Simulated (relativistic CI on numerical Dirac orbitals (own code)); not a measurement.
**Slater and spin-orbit integrals, Po XXXIII**

Computed by Dirac-Coulomb-Breit CI, orbitals from a KLI potential per configuration, a model potential for QED, unscaled Slater integrals (own radial code, finite nucleus).

Slater integrals F^k, G^k are unscaled and averaged over j, outside the closed core [Ar] 3d10 4p6 4d10; ζ comes from projecting the Hamiltonian with its Breit term on Σ l·s of the shell.

- 4s²4f⁶: F^2(4f,4f) = 286040, F^4(4f,4f) = 186420, F^6(4f,4f) = 136310, ζ(4f) = 17309 cm⁻¹; <r>(4f) = 0.3664, <r^2>(4f) = 0.1539 (bohr units).
- 4s²4f⁵5s: F^2(4f,4f) = 288620, F^4(4f,4f) = 188200, F^6(4f,4f) = 137650, ζ(4f) = 17666, G^3(4f,5s) = 39011 cm⁻¹; <r>(4f) = 0.3637, <r^2>(4f) = 0.1515, <r>(5s) = 0.6582, <r^2>(5s) = 0.4831 (bohr units).
- 4s²4f⁵5p: F^2(4f,4f) = 288790, F^4(4f,4f) = 188330, F^6(4f,4f) = 137750, ζ(4f) = 17706, F^2(4f,5p) = 116910, G^2(4f,5p) = 34406, G^4(4f,5p) = 32967, ζ(5p) = 284000 cm⁻¹; <r>(4f) = 0.3635, <r^2>(4f) = 0.1514, <r>(5p) = 0.6962, <r^2>(5p) = 0.5425 (bohr units).

Averages of the first 5 configurations, taken without configuration mixing, which lowers the lowest level and can move excited configurations by several eV; other configurations of the list can lie among them:

| Configuration | Parity | States | Average energy above the lowest level (eV) |
| --- | --- | --- | --- |
| 4s²4f⁶ | even | 3003 | 38.4 |
| 4s²4f⁵5s | odd | 4004 | 234.1 |
| 4s²4f⁵5p | even | 12012 | 327.3 |
| 4s4f⁷ | odd | 6864 | 859.7 |
| 4s²4f⁵6s | odd | 4004 | 628.4 |

Cost: the calculation behind this took 1.6 s of wall time on one thread (processor not recorded).
